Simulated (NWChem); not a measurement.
System: CH2ClNOSi; SMILES [Si@H]1(OC=N1)Cl

NWChem printed, in part:

```
             Northwest Computational Chemistry Package (NWChem) 7.3.0
             --------------------------------------------------------

 C1  symmetry detected

                             Geometry "geometry" -> ""
                             -------------------------

 Output coordinates in angstroms (scale by  1.889725989 to convert to a.u.)

  No.       Tag          Charge          X              Y              Z
 ---- ---------------- ---------- -------------- -------------- --------------
    1 Cl                  17.0000     0.00721676     1.83875109    -0.26260943
    2 Si                  14.0000    -0.07709928    -0.01740414     0.56829803
    3 N                    7.0000    -1.13029914    -1.22513171    -0.17558311
    4 C                    6.0000    -0.01670833    -1.80038335    -0.45573695
    5 O                    8.0000     1.10851019    -1.12069707    -0.07733266
    6 H                    1.0000    -0.03626543     0.10109993     2.04018923
    7 H                    1.0000     0.13723284    -2.77241193    -0.94983654

 Effective nuclear repulsion energy (a.u.)     275.8024869277

                                 NWChem DFT Module
                                 -----------------

 Summary of "ao basis" -> "ao basis" (spherical)
 ------------------------------------------------------------------------------
       Tag                 Description            Shells   Functions and Types
 ---------------- ------------------------------  ------  ---------------------
 Cl                         6-31+g*                 10       22   5s4p1d
 Si                         6-31+g*                 10       22   5s4p1d
 N                          6-31+g*                  8       18   4s3p1d
 C                          6-31+g*                  8       18   4s3p1d
 O                          6-31+g*                  8       18   4s3p1d
 H                          6-31+g*                  2        2   2s

            General Information
            -------------------
          SCF calculation type: DFT
          Wavefunction type:  closed shell.
          No. of atoms     :     7
          No. of electrons :    54
           Alpha electrons :    27
            Beta electrons :    27
          Charge           :     0
          Spin multiplicity:     1
          Use of symmetry is: off; symmetry adaption is: off
          Maximum number of iterations: 150
          AO basis - number of functions:   102
                     number of shells:    48
          Convergence on energy requested:  1.00D-06
          Convergence on density requested:  1.00D-05
          Convergence on gradient requested:  5.00D-04

              XC Information
              --------------
                         PBE0 Method XC Functional
                     Hartree-Fock (Exact) Exchange  0.250
          PerdewBurkeErnzerhof Exchange Functional  0.750
            Perdew 1991 LDA Correlation Functional  1.000 local
           PerdewBurkeErnz. Correlation Functional  1.000 non-local

             Grid Information
             ----------------
          Grid used for XC integration:  medium
          Radial quadrature: Mura-Knowles
          Angular quadrature: Lebedev.
          Tag              B.-S. Rad. Rad. Pts. Rad. Cut. Ang. Pts.
          ---              ---------- --------- --------- ---------
          Cl                  1.00       88          13.0       590
          Si                  1.10       88          11.0       590
          N                   0.65       49          12.0       434
          C                   0.70       49          13.0       434
          O                   0.60       49          12.0       434
          H                   0.35       45          13.0       434
          Grid pruning is: on
          Number of quadrature shells:   413
          Spatial weights used:  Erf1

      Superposition of Atomic Density Guess
      -------------------------------------

 Sum of atomic energies:        -915.98136275

      Non-variational initial energy
      ------------------------------

 Total energy =    -918.137446
 1-e energy   =   -1812.687286
 2-e energy   =     618.747353
 HOMO         =      -0.366321
 LUMO         =       0.004096

   convergence    iter        energy       DeltaE   RMS-Dens  Diis-err
 ---------------- ----- ----------------- --------- --------- ---------
 d= 0,ls=0.0,diis     1   -918.4161443784 -1.19D+03  2.05D-02  1.05D+00
 d= 0,ls=0.0,diis     2   -918.3291935411  8.70D-02  1.10D-02  1.97D+00
 d= 0,ls=0.0,diis     3   -918.5379666739 -2.09D-01  2.82D-03  4.58D-02
 d= 0,ls=0.0,diis     4   -918.5395124777 -1.55D-03  1.33D-03  3.64D-02
 d= 0,ls=0.0,diis     5   -918.5432778720 -3.77D-03  3.61D-04  1.29D-03
  Resetting Diis
 d= 0,ls=0.0,diis     6   -918.5434199659 -1.42D-04  7.95D-05  3.44D-05
 d= 0,ls=0.0,diis     7   -918.5434243788 -4.41D-06  3.48D-05  2.61D-06
 d= 0,ls=0.0,diis     8   -918.5434243525  2.63D-08  1.86D-05  2.86D-06
 d= 0,ls=0.0,diis     9   -918.5434247519 -3.99D-07  2.66D-06  1.16D-07

         Total DFT energy =     -918.543424751874
      One electron energy =    -1814.778768217998
           Coulomb energy =      690.877960470277
    Exchange-Corr. energy =      -70.445103931830
 Nuclear repulsion energy =      275.802486927677

 Numeric. integr. density =       54.000001394994

                       DFT Final Molecular Orbital Analysis
                       ------------------------------------

 Vector   25  Occ=2.000000D+00  E=-3.600524D-01
              MO Center=  2.3D-02,  8.5D-01,  3.8D-02, r^2= 3.7D+00
   Bfn.  Coefficient  Atom+Function         Bfn.  Coefficient  Atom+Function
  ----- ------------  ---------------      ----- ------------  ---------------
     9      0.549850  1 Cl pz                13      0.282813  1 Cl pz
     8      0.233271  1 Cl py                 5     -0.213214  1 Cl pz
   100     -0.206762  6 H  s                 84      0.155264  5 O  py
    99     -0.141709  6 H  s                 83     -0.137126  5 O  px
    31     -0.129113  2 Si pz                47     -0.125098  3 N  px

 Vector   26  Occ=2.000000D+00  E=-3.171870D-01
              MO Center= -1.7D-01, -1.2D+00, -2.0D-01, r^2= 2.1D+00
   Bfn.  Coefficient  Atom+Function         Bfn.  Coefficient  Atom+Function
  ----- ------------  ---------------      ----- ------------  ---------------
    49      0.385376  3 N  pz                85     -0.347782  5 O  pz
    53      0.267189  3 N  pz                89     -0.259210  5 O  pz
    84      0.199663  5 O  py                67      0.158383  4 C  pz
    88      0.153655  5 O  py                47      0.141333  3 N  px
    48     -0.114735  3 N  py                83      0.111459  5 O  px

[...]

                                NWChem TDDFT Module
                                -------------------

            General Information
            -------------------
           No. of orbitals :     204
            Alpha orbitals :     102
             Beta orbitals :     102
        Alpha frozen cores :       0
         Beta frozen cores :       0
     Alpha frozen virtuals :       0
      Beta frozen virtuals :       0
         Spin multiplicity :       1
    Number of AO functions :     102
        Use of symmetry is : off
      Symmetry adaption is : off
         Schwarz screening :  0.10D-07

              XC Information
              --------------
                  PBE0 Method XC Functional
              Hartree-Fock (Exact) Exchange   0.25
   PerdewBurkeErnzerhof Exchange Functional   0.75
     Perdew 1991 LDA Correlation Functional   1.00 local
    PerdewBurkeErnz. Correlation Functional   1.00 non-local

             TDDFT Information
             -----------------
          Calculation type : TDDFT
         Wavefunction type : Restricted singlets
          No. of electrons :      54
           Alpha electrons :      27
            Beta electrons :      27
              No. of roots :       6
          Max subspacesize :    5200
            Max iterations :     100
               Target root :       1
           Target symmetry : none
      Symmetry restriction : off
                 Algorithm : Optimal
        Davidson threshold :  0.10D-03

    6 smallest eigenvalue differences (eV)
--------------------------------------------------------
  No. Spin  Occ  Vir  Irrep   E(Occ)    E(Vir)   E(Diff)
--------------------------------------------------------
    1    1   27   28 a        -0.308    -0.032     7.517
    2    1   26   28 a        -0.317    -0.032     7.760
    3    1   27   29 a        -0.308    -0.022     7.780
    4    1   26   29 a        -0.317    -0.022     8.023
    5    1   27   30 a        -0.308     0.003     8.481
    6    1   26   30 a        -0.317     0.003     8.724
--------------------------------------------------------

  Entering Davidson iterations
  Restricted singlet excited states

  Iter   NTrls   NConv    DeltaV     DeltaE      Time
  ----  ------  ------  ---------  ---------  ---------
    1      6       0     0.40E+00   0.10+100       27.3
    2     18       0     0.40E-01   0.35E-01       33.1
    3     30       0     0.14E-01   0.77E-03       33.4
    4     42       0     0.99E-02   0.34E-03       33.4
    5     54       0     0.30E-01   0.15E-02       32.9
    6     66       1     0.12E-01   0.15E-02       33.0
    7     76       2     0.42E-02   0.19E-03       33.2
    8     84       4     0.15E-02   0.16E-04       30.0
    9     88       5     0.59E-03   0.12E-05       26.8
   10     90       5     0.22E-03   0.13E-06       23.8
   11     92       6     0.93E-04   0.14E-07       26.7
  ----  ------  ------  ---------  ---------  ---------
  Convergence criterion met

  Ground state a        -918.543424751874 a.u.

  ----------------------------------------------------------------------------
  Root   1 singlet a              0.204957702 a.u.                5.5772 eV
  ----------------------------------------------------------------------------
     Transition Moments    X  0.02703   Y -0.00504   Z -0.09585
     Dipole Oscillator Strength                    0.0013585210
     Electric Quadrupole                           0.0000000469
     Magnetic Dipole                               0.0000010292
     Total Oscillator Strength                     0.0013595971

     Occ.   26  a   ---  Virt.   28  a   -0.24198 X
     Occ.   27  a   ---  Virt.   28  a   -0.94928 X
     Occ.   27  a   ---  Virt.   30  a    0.12273 X
     Occ.   27  a   ---  Virt.   31  a   -0.08299 X
     Occ.   27  a   ---  Virt.   32  a   -0.05066 X
  ----------------------------------------------------------------------------
  Root   2 singlet a              0.233110635 a.u.                6.3433 eV
  ----------------------------------------------------------------------------
     Transition Moments    X -0.11197   Y -0.22562   Z  0.01011
     Dipole Oscillator Strength                    0.0098747199
     Electric Quadrupole                           0.0000000219
     Magnetic Dipole                               0.0000002716
     Total Oscillator Strength                     0.0098750134

     Occ.   26  a   ---  Virt.   28  a   -0.30032 X
     Occ.   26  a   ---  Virt.   29  a    0.05362 X
     Occ.   27  a   ---  Virt.   28  a    0.11979 X
     Occ.   27  a   ---  Virt.   29  a   -0.93795 X
     Occ.   27  a   ---  Virt.   35  a   -0.05086 X
  ----------------------------------------------------------------------------
  Root   3 singlet a              0.239812232 a.u.                6.5256 eV
  ----------------------------------------------------------------------------
     Transition Moments    X  0.38850   Y -0.28068   Z -0.05886
     Dipole Oscillator Strength                    0.0372798727
     Electric Quadrupole                           0.0000001238
     Magnetic Dipole                               0.0000037374
     Total Oscillator Strength                     0.0372837339

     Occ.   20  a   ---  Virt.   28  a   -0.05315 X
     Occ.   22  a   ---  Virt.   28  a    0.05832 X
     Occ.   25  a   ---  Virt.   29  a   -0.09077 X
     Occ.   26  a   ---  Virt.   28  a    0.82616 X
     Occ.   26  a   ---  Virt.   29  a    0.35000 X
     Occ.   26  a   ---  Virt.   30  a    0.08900 X
     Occ.   26  a   ---  Virt.   38  a   -0.05515 X
     Occ.   27  a   ---  Virt.   28  a   -0.22073 X
     Occ.   27  a   ---  Virt.   29  a   -0.28449 X
     Occ.   27  a   ---  Virt.   30  a   -0.10405 X
  ----------------------------------------------------------------------------
  Root   4 singlet a              0.242401834 a.u.                6.5961 eV
  ----------------------------------------------------------------------------
     Transition Moments    X -0.08908   Y  0.12636   Z  0.24305
     Dipole Oscillator Strength                    0.0134084452
     Electric Quadrupole                           0.0000000497
     Magnetic Dipole                               0.0000008449
     Total Oscillator Strength                     0.0134093398

     Occ.   26  a   ---  Virt.   28  a   -0.30372 X
     Occ.   26  a   ---  Virt.   29  a    0.92598 X
     Occ.   26  a   ---  Virt.   30  a   -0.07163 X
     Occ.   26  a   ---  Virt.   35  a    0.06291 X
     Occ.   27  a   ---  Virt.   29  a    0.16092 X
  ----------------------------------------------------------------------------
  Root   5 singlet a              0.266981642 a.u.                7.2649 eV
  ----------------------------------------------------------------------------
     Transition Moments    X  0.02472   Y  0.11973   Z  0.15263
     Dipole Oscillator Strength                    0.0068069205
     Electric Quadrupole                           0.0000000358
     Magnetic Dipole                               0.0000003761
     Total Oscillator Strength                     0.0068073324

     Occ.   25  a   ---  Virt.   28  a    0.13887 X
     Occ.   25  a   ---  Virt.   29  a   -0.05517 X
     Occ.   26  a   ---  Virt.   28  a    0.11285 X
     Occ.   26  a   ---  Virt.   30  a    0.15403 X
     Occ.   27  a   ---  Virt.   28  a    0.11788 X
     Occ.   27  a   ---  Virt.   30  a    0.94511 X
     Occ.   27  a   ---  Virt.   32  a   -0.07162 X
     Occ.   27  a   ---  Virt.   34  a    0.08076 X
     Occ.   27  a   ---  Virt.   37  a    0.06936 X
  ----------------------------------------------------------------------------
  Root   6 singlet a              0.273537287 a.u.                7.4433 eV
  ----------------------------------------------------------------------------
     Transition Moments    X -0.00605   Y -0.02645   Z -0.05839
     Dipole Oscillator Strength                    0.0007559532
     Electric Quadrupole                           0.0000000756
     Magnetic Dipole                               0.0000010086
     Total Oscillator Strength                     0.0007570374

     Occ.   22  a   ---  Virt.   28  a   -0.05675 X
     Occ.   23  a   ---  Virt.   28  a    0.27728 X
     Occ.   23  a   ---  Virt.   30  a   -0.07696 X
     Occ.   25  a   ---  Virt.   28  a   -0.92373 X
     Occ.   26  a   ---  Virt.   30  a    0.16030 X
     Occ.   27  a   ---  Virt.   30  a    0.11764 X

              Target root =      1
          Target symmetry = none
      Ground state energy =   -918.543424751874
        Excitation energy =      0.204957702344
     Excited state energy =   -918.338467049529

  stored tddft:energy   -918.33846704952930
```

Level: PBE0/6-31+G* (spherical d), full TDDFT. The geometry was optimised at PBE0/def2-SVP.

Reconstruct the input file.

Several could match; the one computed here: the input that was run:
```
start job
memory heap 200 mb stack 900 mb global 1100 mb
geometry units angstroms noautoz
  Cl     0.003452     1.835370    -0.237628
  Si    -0.085123    -0.031658     0.568095
  N     -1.102983    -1.241059    -0.220895
  C      0.024481    -1.801161    -0.475052
  O      1.130730    -1.114479    -0.055575
  H     -0.088701     0.069127     2.041867
  H      0.203313    -2.765370    -0.976043
end
basis spherical
  Cl library 6-31+g*
  Si library 6-31+g*
  N library 6-31+g*
  C library 6-31+g*
  O library 6-31+g*
  H library 6-31+g*
end
dft
  xc pbe0
  iterations 150
end
tddft
  nroots 6
  notriplet
end
task tddft energy
```
